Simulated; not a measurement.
Results of a calculation; reference values are marked as such.
All-electron atom: Zn in [Ar] 3d10 4s2. Code: a radial shooting solver on a logarithmic mesh with Libxc functionals. Model: Dirac Kohn-Sham, HCTH/407, spin-unpolarised, spherical densities, point nucleus.

Normalised radial functions P(r) = r R(r) (large component), r in bohr:

```
   r/bohr * 3s1/2 (the largest magnitude, 1.34, reaches the edge; | marks zero)
 0.001926                             | *
 0.002569                             | *
 0.003453                             |  *
 0.004606                             |  *
 0.006143                             |   *
 0.008194                             |    *
  0.01093                             |     *
  0.01469                             |      *
   0.0196                             |       *
  0.02614                             |       *
  0.03486                             |       *
  0.04687                             |    *
  0.06251                             |*
  0.08338                        *    |
   0.1112                  *          |
   0.1483              *              |
   0.1994                 *           |
    0.266                           * |
   0.3547                             |            *
   0.4731                             |                       *
   0.6361                             |                          *
   0.8484                             |                   *
    1.132                             |          *
    1.509                             |   *
    2.013                             |*
    2.706                             *
     3.61                             *
    4.814                             *
    6.421                             *
    8.633                             *
    11.51                             *
    15.36                             *
```

3s1/2: eigenvalue -129.90 eV, 2 radial nodes at r = 0.0652, 0.277 bohr, <r> = 0.680 bohr, 90 % of the charge inside 1.02 bohr.

Timing: the run behind this took 0.18 s (wall time) on one thread of Arm Neoverse N1. The host was shared with other jobs.
